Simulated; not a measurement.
Relaxation of C2H11BSi (15 atoms, charge 0, multiplicity 1), to a largest force component of 0.03 eV/Å in at most 50 steps.

These are results of RKS B3LYP/def2-SVP, not measurements.

```xyz
15
Properties=species:S:1:pos:R:3:forces:R:3
B 0.830 -0.141 1.182 -0.19 -0.24 -0.28
C 0.670 -1.305 0.120 0.34 0.09 0.23
C 0.920 -0.959 -1.350 0.01 -0.05 -0.04
H 0.354 -0.251 2.289 0.01 -0.01 0.01
H 1.587 0.784 0.976 -0.01 -0.03 -0.01
H -0.690 0.633 0.383 0.49 -0.43 0.13
Si -1.699 1.673 0.261 -0.61 0.67 -0.04
H 1.457 -2.018 0.465 0.00 -0.02 0.00
H -0.272 -1.866 0.246 -0.01 0.01 0.03
H 0.137 -0.282 -1.733 0.01 -0.01 -0.03
H 0.924 -1.852 -1.996 -0.02 0.01 -0.01
H 1.885 -0.445 -1.488 0.00 0.00 0.02
H -2.311 1.562 -1.092 0.00 0.00 -0.01
H -1.057 3.005 0.426 -0.01 0.01 0.00
H -2.736 1.461 1.308 0.00 0.00 0.01
```

Task: Where does it end, and by what steps?

Result: It converged. After 9 steps the energy has fallen by 0.083 eV; H13 moved furthest, 0.50 Å.

```json
{"step": "0", "energy less start (eV)": "0.0000", "largest force component (eV/Å)": "0.672", "accepted": "yes"}
{"step": "1", "energy less start (eV)": "-0.0597", "largest force component (eV/Å)": "0.366", "accepted": "yes"}
{"step": "2", "energy less start (eV)": "-0.0700", "largest force component (eV/Å)": "0.142", "accepted": "yes"}
{"step": "3", "energy less start (eV)": "-0.0741", "largest force component (eV/Å)": "0.077", "accepted": "yes"}
{"step": "4", "energy less start (eV)": "-0.0800", "largest force component (eV/Å)": "0.102", "accepted": "yes"}
{"step": "5", "energy less start (eV)": "-0.0730", "largest force component (eV/Å)": "0.478", "accepted": "no"}
{"step": "6", "energy less start (eV)": "-0.0821", "largest force component (eV/Å)": "0.063", "accepted": "yes"}
{"step": "7", "energy less start (eV)": "-0.0828", "largest force component (eV/Å)": "0.035", "accepted": "yes"}
{"step": "8", "energy less start (eV)": "-0.0830", "largest force component (eV/Å)": "0.066", "accepted": "yes"}
{"step": "9", "energy less start (eV)": "-0.0832", "largest force component (eV/Å)": "0.021", "accepted": "yes"}
```

```xyz
15
Properties=species:S:1:pos:R:3
B 0.930 -0.295 1.119
C 0.823 -1.452 0.077
C 1.101 -1.152 -1.399
H 0.455 -0.422 2.224
H 1.607 0.684 0.898
H -0.964 0.933 0.456
Si -1.994 2.007 0.352
H 1.622 -2.124 0.482
H -0.098 -2.047 0.207
H 0.303 -0.526 -1.831
H 1.162 -2.069 -2.008
H 2.048 -0.601 -1.526
H -2.632 1.935 -0.993
H -1.340 3.332 0.532
H -3.022 1.798 1.410
```

Time of the run: 17 s on 2 threads of Intel(R) Xeon(R) 6975P-C (Granite Rapids), with other jobs on the host, peak memory 0.26 GiB.
